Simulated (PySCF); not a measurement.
Isomers of C8H14FP.

All values: PBE0/pcSseg-1 (PySCF) at GFN2-xTB geometries, gas phase, one conformer each.

Task: Rank by LUMO energy, highest first.
A. `[CH3:1][CH2:2][C:3]([CH3:4])([CH3:5])[P:6]=[C:7]=[C:8]([CH3:9])[F:10]` with C1–C2–C3–C4 59°, C2–C3–P6–C7 -60°
B. `[CH3:1][CH2:2][CH2:3][P:4]1[CH2:5][C:6]([CH3:7])=[C:8]([F:9])[CH2:10]1` with C1–C2–C3–P4 -177°, C2–C3–P4–C5 -174°, C3–P4–C5–C6 81°, P4–C5–C6–C7 -168°, C6–C8–C10–P4 -13°, C3–P4–C10–C8 -80°
C. `CC(C)(C)P1CCC=C1F`
D. `[CH3:1]/[C:2]([F:3])=[P:4]\[CH:5]1[CH2:6][CH2:7][CH2:8][CH2:9][CH2:10]1` with C2–P4–C5–C6 156°, P4–C5–C6–C7 180°, C5–C6–C7–C8 -58°, C6–C7–C8–C9 57°, C7–C8–C9–C10 -57°

Result: B (0.61 eV), C (0.08 eV), D (-1.20 eV), A (-1.80 eV).

Task: Rank by HOMO–LUMO gap, lowest first.
A. `[CH3:1]/[C:2]([F:3])=[P:4]\[CH:5]1[CH2:6][CH2:7][CH2:8][CH2:9][CH2:10]1` with C2–P4–C5–C6 156°, P4–C5–C6–C7 180°, C5–C6–C7–C8 -58°, C6–C7–C8–C9 57°, C7–C8–C9–C10 -57°
B. `[CH3:1][CH2:2][CH2:3][P:4]1[CH2:5][C:6]([CH3:7])=[C:8]([F:9])[CH2:10]1` with C1–C2–C3–P4 -177°, C2–C3–P4–C5 -174°, C3–P4–C5–C6 81°, P4–C5–C6–C7 -168°, C6–C8–C10–P4 -13°, C3–P4–C10–C8 -80°
C. `[CH3:1][CH2:2][C:3]([CH3:4])([CH3:5])[P:6]=[C:7]=[C:8]([CH3:9])[F:10]` with C1–C2–C3–C4 59°, C2–C3–P6–C7 -60°
D. `CC(C)(C)P1CCC=C1F`

Result: C (4.91 eV), A (5.51 eV), D (6.50 eV), B (7.34 eV).

All values together:

| SMILES | μ (D) | HOMO (eV) | LUMO (eV) | lowest IAO charge (e) | highest IAO charge (e) | lowest Hirshfeld charge (e) | highest Hirshfeld charge (e) |
| --- | --- | --- | --- | --- | --- | --- | --- |
| CC(C)(C)P1CCC=C1F | 2.47 | -6.41 | 0.08 | -0.442 (C) | +0.452 (P) | -0.126 (C) | +0.145 (P) |
| CCC(C)(C)P=C=C(C)F | 2.05 | -6.71 | -1.80 | -0.439 (C) | +0.392 (P) | -0.126 (C) | +0.137 (P) |
| C/C(F)=P\C1CCCCC1 | 3.08 | -6.70 | -1.20 | -0.443 (C) | +0.272 (P) | -0.123 (C) | +0.055 (H) |
| CCCP1CC(C)=C(F)C1 | 1.23 | -6.73 | 0.61 | -0.466 (C) | +0.478 (P) | -0.127 (C) | +0.153 (P) |

Conformers: `[CH3:1][CH2:2][C:3]([CH3:4])([CH3:5])[P:6]=[C:7]=[C:8]([CH3:9])[F:10]` with C1–C2–C3–C4 59°, C2–C3–P6–C7 -60°; `[CH3:1]/[C:2]([F:3])=[P:4]\[CH:5]1[CH2:6][CH2:7][CH2:8][CH2:9][CH2:10]1` with C2–P4–C5–C6 156°, P4–C5–C6–C7 180°, C5–C6–C7–C8 -58°, C6–C7–C8–C9 57°, C7–C8–C9–C10 -57°; `[CH3:1][CH2:2][CH2:3][P:4]1[CH2:5][C:6]([CH3:7])=[C:8]([F:9])[CH2:10]1` with C1–C2–C3–P4 -177°, C2–C3–P4–C5 -174°, C3–P4–C5–C6 81°, P4–C5–C6–C7 -168°, C6–C8–C10–P4 -13°, C3–P4–C10–C8 -80°.

Timing: 4 timed runs behind this (PBE0/pcSseg-1 NMR shielding; inputs of 24 atoms) needed 69 s to 2.7 min of wall time each, on one thread of various Arm Neoverse processors (where recorded). Some hosts were shared with other jobs, which can slow a run.
